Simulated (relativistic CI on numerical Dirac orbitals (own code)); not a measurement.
What each ingredient does to the levels of N IV

Base calculation: Dirac-Coulomb-Breit CI, orbitals from a KLI potential per configuration, model QED (radiative potential, 1s self-energy scaled to tabulated hydrogen-like ionisation energies), valence Slater integrals scaled by 0.85, P86 correlation energy added to each configuration.

Configuration list (outside the closed core 1s2): 2s², 2s2p, 2p², 2p3s, 2p3p, 2s3s, 2s3p, 2s3d, 2s4s, 2s4p, 2s4d, 2s4f, 3s², 3s3p, 3p². Levels of other configurations are missing.

Variants: (1) Slater integrals left unscaled; (2) valence Slater integrals scaled by 0.75; (3) Breit term removed; (4) QED terms removed. Shifts of the energy above 2s² ¹S0, in cm⁻¹, for the lowest level and the next 13 that come first among the levels of their name and hold over 55 % of one term. A shift is blank where a level changes its place among those of its configuration and J or its character, or is not in the variant.

| Level | Base | Δ(1) | Δ(2) | Δ(3) | Δ(4) | Measured | Base less measured |
| --- | --- | --- | --- | --- | --- | --- | --- |
| 2s² ¹S0 | 0 | 0 | 0 | 0 | 0 | 0 | 0 |
| 2s2p ³P°0 | 67806 | +1533 | -788 | -32 | +23 | 67209 | +597 |
| 2s2p ³P°1 | 67865 | +1533 | -788 | -8 | +22 | 67272 | +593 |
| 2s2p ³P°2 | 68003 | +1533 | -788 | +20 | +22 | 67416 | +587 |
| 2s2p ¹P°1 | 130862 | +12676 | -8221 | +3 | +23 | 130694 | +168 |
| 2p² ³P0 | 177280 | +2698 | -1566 | -25 | +48 | 175535 | +1744 |
| 2p² ³P1 | 177350 | +2698 | -1566 | -14 | +48 | 175608 | +1742 |
| 2p² ³P2 | 177468 | +2698 | -1566 | +29 | +47 | 175733 | +1735 |
| 2p² ¹D2 | 192763 | +4792 | -3062 | +16 | +47 | 188882 | +3880 |
| 2p² ¹S0 | 235102 | +14598 | -9325 | -13 | +45 | 235369 | -267 |
| 2s3s ³S1 | 376091 | +3086 | -1882 | +36 | +13 | 377285 | -1194 |
| 2s3s ¹S0 | 386270 | +4797 | -3031 | +33 | +13 | 388855 | -2585 |
| 2s3p ¹P°1 | 405438 | +3305 |  | +36 | +20 | 404522 | +915 |
| 2s3p ³P°0 | 405605 | +4052 | -2476 | +27 | +18 | 405972 | -367 |

Correlation outside the listed configurations is missing or only estimated. Rates and lifetimes follow the computed energies, as ν³ (E1, M1) or ν⁵ (E2), and can be off by large factors. Over the whole run, shown here or not, 41 excited levels up to 521863 cm⁻¹ could be paired with measured ones (the extract of the measured tables used here holds 51 up to that energy). Computed and measured energies differ by 1386 cm⁻¹ on average and 9727 at most. Of these pairs 2 are doubtful; for the other 39 the mean difference is 1072 cm⁻¹ and the largest 3900. Levels without a partner can miss by more.

The 5 pairs that miss most, in cm⁻¹ above the ground level. Purity is the weight of the leading LS term in the computed level. A pair is called doubtful where the pairing or the tabulated value may be wrong.

| Level | Measured | Computed | Miss | Purity (%) | Paired by | Pairing |
| --- | --- | --- | --- | --- | --- | --- |
| 2p² ¹D2 | 188882 | 192763 | +3880 | 99 | term | no doubt found |
| 2s3s ¹S0 | 388855 | 386270 | -2585 | 96 | term | no doubt found |
| 2p3p ³S1 | 498046 | 488318 | -9727 | 73 | term | doubtful: the tabulated value was read from a scan |
| 2p3p ¹S0 | 515570 | 519469 | +3900 | 77 | term | no doubt found |
| 2s4f ¹F°3 | 521863 | 516576 | -5286 | 100 | term | doubtful: the tabulated value was read from a scan |

Measured levels: Moore, Selected Tables of Atomic Spectra, NSRDS-NBS 3, section 4. The table was read from a scan.

Ionisation energy from one configuration of each of the two ions, the ground ones as tabulated or assumed: base 75.96 eV. The NIST ASD value (measured) is 77.4735 ± 0.0004 eV.

Timing: 5 timed runs behind this needed 0.36 to 0.53 s of wall time each (median 0.53 s), on one thread (processor not recorded).
